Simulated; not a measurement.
Zn3+, 27 electrons, occupied as [Ne] 3p6 3d9 4p2 (not the ground configuration).

Method: scalar-relativistic Kohn-Sham, RPBE, spin-polarised, spherical densities, finite nucleus; open shells are filled with parallel spins first; Fermi nuclear charge, rms radius 3.9283 fm; computed with a radial shooting solver on a logarithmic mesh with Libxc functionals.

Energy parts (hartree):
total: -1782.50215
kinetic: 1810.85209
electron-nucleus: -4234.72280
Hartree: 710.46417
exchange-correlation: -69.09560

Orbitals (lengths in bohr, moments of r in powers of bohr; <r^-3> diverges for s and p1/2):
| orbital | occ. | eigenvalue (hartree) | <r^-3> | <r> |
|---|---|---|---|---|
| 1s up | 1 | -352.9238 | - | 0.05029 |
| 1s down | 1 | -352.9189 | - | 0.05029 |
| 2s up | 1 | -45.20941 | - | 0.2261 |
| 2s down | 1 | -45.17930 | - | 0.2260 |
| 2p up | 3 | -39.54223 | 796.0 | 0.1981 |
| 2p down | 3 | -39.51689 | 796.6 | 0.1980 |
| 3s up | 0 | -7.18927 | - | 0.6652 |
| 3s down | 0 | -7.12844 | - | 0.6656 |
| 3p up | 3 | -5.47760 | 110.2 | 0.6866 |
| 3p down | 3 | -5.41610 | 109.8 | 0.6868 |
| 3d up | 5 | -2.68850 | 12.01 | 0.7423 |
| 3d down | 4 | -2.62296 | 12.02 | 0.7411 |
| 4p up | 2 | -1.24055 | 12.59 | 2.090 |
| 4p down | 0 | -1.14139 | 12.77 | 2.081 |
| 4d up | 0 | -0.72311 | 1.063 | 2.813 |

The highest occupied level is 4p up at -33.757 eV. The configuration is held as typed, so some empty levels lie below it. The spin density at the nucleus is -1.1736 e/bohr^3 (1s -0.2455, 2s -0.9281). The density falls to 0.001 e/bohr^3 at r = 3.54 bohr. Spin moment in Bohr magnetons: 3. Summed over all electrons, <r^2> = 19.76 bohr^2, which gives a Langevin (diamagnetic) susceptibility term of -15.7 x 10^-6 cm^3/mol.

The run behind this took 0.16 s of wall time on one thread (processor not recorded).
